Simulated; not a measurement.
Starting geometry of a relaxation: C2H6Al2 (intended: SMILES C=[C]([AlH2])[AlH2]), all coordinates scaled by 1.40.

```xyz
10

C      0.1337    -1.9729    -1.0527
C      0.0222    -0.3270    -0.1745
Al     2.2840     1.1769     0.3339
Al    -2.4102     0.6849     0.6596
H     -1.1150    -2.7941    -1.3286
H      1.4754    -2.5226    -1.5084
H      2.1024     3.1402     1.3875
H      4.2895     0.4275    -0.3092
H     -4.2865    -0.4713     0.2859
H     -2.4955     2.6583     1.7066
```
Charge 0, spin multiplicity 1.

Q: What does the optimisation end at, by B3LYP (VWN5)/def2-TZVP, restricted?

A: After 17 energy evaluations the energy has fallen by 353.7 kcal/mol and the intended bonds are there. Against the start: Newly counted as bonds: C1–C2 (1.87 → 1.35 Å), C1–H5 (1.52 → 1.09 Å), C1–H6 (1.52 → 1.09 Å), C2–Al3 (2.76 → 1.95 Å), C2–Al4 (2.76 → 1.95 Å), Al3–H7 (2.24 → 1.58 Å), Al3–H8 (2.24 → 1.59 Å), Al4–H9 (2.24 → 1.59 Å), Al4–H10 (equivalent by symmetry to Al3–H7). The end point (C2v): minimum.

Final geometry:
```xyz
10

C      0.0873    -1.2869    -0.6861
C      0.0065    -0.0966    -0.0517
Al     1.6988     0.8319     0.2252
Al    -1.7869     0.4666     0.4671
H     -0.7831    -1.9105    -0.9049
H      1.0294    -1.7205    -1.0306
H      1.7690     2.2345     0.9569
H      3.0231     0.1389    -0.3076
H     -2.9997    -0.4923     0.1103
H     -2.0444     1.8348     1.2215
```

The multiplicity was held at 1; other spin states were not compared, and one may lie lower. Bonds are judged by distance (1.2 times the sum of covalent radii, 1.32 for bridging hydrogen, 1.5 where pieces are held stiffly; atoms across a flat four-ring of two O, N, S or halogen bridges, and doubly bridged s-block atoms, are not joined).

The first relaxation and Hessian took roughly 7 core-minutes.
